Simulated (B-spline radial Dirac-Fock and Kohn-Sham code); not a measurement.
## X-ray lines that fill the M3 vacancy in Db³⁺

System: dubnium as Db³⁺ in the configuration [Rn] 5f14 6d2 (predicted ground configuration).

Input file task.json (cfg lists n, l and occupation; rrms is the nuclear radius in fm):

```json
{"items": [{
  "Z": 105,
  "q": 3,
  "cfg": [[1, 0, 2], [2, 0, 2], [2, 1, 6], [3, 0, 2], [3, 1, 6], [3, 2, 10], [4, 0, 2], [4, 1, 6], [4, 2, 10], [4, 3, 14], [5, 0, 2], [5, 1, 6], [5, 2, 10], [5, 3, 14], [6, 0, 2], [6, 1, 6], [6, 2, 2]],
  "A": 268,
  "rrms": 5.9599,
  "do": ["binding", "quiet", "decay"],
  "holes": ["K", "L1", "L2", "L3", "M1", "M2", "M3", "M4", "M5", "N1", "N2", "N3", "N4", "N5", "N6", "N7"]
}]}
```

Run with: `python xray_run.py task.json out`

These are calculated numbers from a radial atomic solver; the model is a relativistic independent-particle model: LDA orbitals of the hole state, radiative multipoles to third order, Auger rates from the Coulomb interaction with a continuum orbital, Dirac-Fock energies.

| line | multipole | energy (eV) | width (meV) | share (%) |
| --- | --- | --- | --- | --- |
| M3-M4 | E1 | 713.4 | 0.212 | 0.0683 |
| M3-M5 | E1 | 1040.3 | 6.44 | 2.08 |
| M3-N1 | E1 | 3838.2 | 51.0 | 16.5 |
| M3-N2 | E2 | 4059.4 | 0.199 | 0.0644 |
| M3-N3 | E2 | 4560.6 | 0.175 | 0.0565 |
| M3-N4 | E1 | 4903.9 | 22.3 | 7.18 |
| Mγ | E1 | 4990.1 | 160 | 51.7 |
| M3-N6 | E2 | 5443.1 | 0.535 | 0.173 |
| M3-N7 | E2 | 5467.1 | 3.20 | 1.03 |
| M3-O1 | E1 | 5620.5 | 13.9 | 4.49 |
| M3-O2 | E2 | 5716.0 | 0.0500 | 0.0161 |
| M3-O3 | E2 | 5848.9 | 0.0546 | 0.0176 |
| M3-O4 | E1 | 5989.3 | 5.61 | 1.81 |
| M3-O5 | E1 | 6009.0 | 41.6 | 13.4 |
| M3-P1 | E1 | 6106.7 | 2.97 | 0.958 |
| M3-O6 | E2 | 6170.1 | 0.0559 | 0.0180 |
| M3-O7 | E2 | 6173.3 | 0.339 | 0.109 |
| M3-P4 | E1 | 6196.6 | 0.117 | 0.0378 |
| M3-P5 | E1 | 6197.8 | 0.854 | 0.275 |

The listed lines hold 100.0 % of the radiative rate. The radiative width is 0.310 eV in the length form and 0.309 eV in the velocity form; the two differ because the transition energies are not eigenvalue differences of the potential that gave the orbitals.
